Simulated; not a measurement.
The numbers below are computed, except where a source is named.
Problem. These are the eigenvalues of the occupied orbitals of an atom or ion with whole-number occupations (eV). Code: a radial shooting solver on a logarithmic mesh with Libxc functionals. Model: Dirac Kohn-Sham, exchange-only B88, spin-unpolarised, spherical densities, point nucleus.

1s1/2: -115881.6
2s1/2: -21671.14
2p1/2: -20892.84
2p3/2: -17062.10
3s1/2: -5497.550
3p1/2: -5145.028
3p3/2: -4262.360
3d3/2: -3706.350
3d5/2: -3527.391
4s1/2: -1427.929
4p1/2: -1269.365
4p3/2: -1039.213
4d3/2: -787.3435
4d5/2: -745.0494
4f5/2: -414.0979
4f7/2: -403.0801
5s1/2: -345.6908
5p1/2: -284.2013
5p3/2: -229.6266
5d3/2: -139.7573
5d5/2: -131.6331
6s1/2: -82.4273
6p1/2: -64.0610
6p3/2: -54.2309
5f5/2: -38.5732

Which element is it, and in what charge state? The configuration may be excited. Open shells, if any, fill j = l - 1/2 first.

Solution. Z = 92, uranium, charge +4: U4+ in [Rn] 5f2. The list shows which subshells hold electrons but not how many an open one holds; the 1s level, -4258.6 hartree, gives Z - s = 92.3 by -(Z - s)^2/2, which with screening and relativity narrows Z to a few neighbours, and the depths of the outer levels then fix element, charge and occupations together.

Timing: the run behind this took 0.22 s on one thread (processor not recorded).
